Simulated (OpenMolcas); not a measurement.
V4+ (d1) in a complex was computed by SS-CASPT2, IPEA 0.5 Eh, imaginary shift 0.1 Eh with the d shell active (OpenMolcas, ANO-RCC-VDZP on the metal). Its lowest spin-free states, and all those of the highest spin:

```json
{"2S+1": "2", "Degeneracy": "2", "E (cm-1)": "0"}
{"2S+1": "2", "Degeneracy": "1", "E (cm-1)": "1850"}
{"2S+1": "2", "Degeneracy": "1", "E (cm-1)": "24060"}
{"2S+1": "2", "Degeneracy": "1", "E (cm-1)": "44220"}
```

Problem. Is the site octahedral, tetrahedral or cube-like, axial, or of lower symmetry?

Solution. The states with 2S+1 = 2 have orbital degeneracies 2, 1, 1, 1. There are pairs but no triples, so the site is axial: not cubic, but with a proper or improper axis of order three or more. The run had V4+ with 5 ligands (cyanide (C-bound)) in square pyramidal coordination (C4v) at 1.99 Å, the axial distance 1.930 Å. A charge of +0.2 e stands 2.6 Å behind each ligand. Ligand basis ANO-RCC-VDZP.

Over all roots computed the reference weight is 0.58; a low but even weight reflects the number of correlated electrons. An orbital doublet at a regular site is open to a Jahn-Teller distortion, which this geometry leaves out. The least metal-like active orbital is 66 % on the metal (Löwdin) and no ligand orbital is active, so the numbers are rough. Ligand-to-metal charge-transfer states are missing. No π* orbital is active, which lowers the field, and the bond length is a model value, so 10Dq can be off either way by tens of per cent, and charge-transfer states below the high d-d states are missing. The distance lies 4 % over the 1.91 Å that this model takes as the normal distance (a Shannon-type radius plus a fixed donor radius); by an R⁻⁵ law this alone changes a d-shell field by about -19 %. No measured value stands beside these numbers; the geometry is a model, was not optimised and need not be the one that this ion takes.

Time and hardware: the OpenMolcas run behind this (11 atoms in its input) took 95 s (wall time) on one thread of Arm Neoverse V1. Launch command: `OMP_NUM_THREADS=1 MOLCAS_MEM=2457 MOLCAS_PROJECT=a pymolcas a.inp > a.log`. The host was shared, so the time is rough.
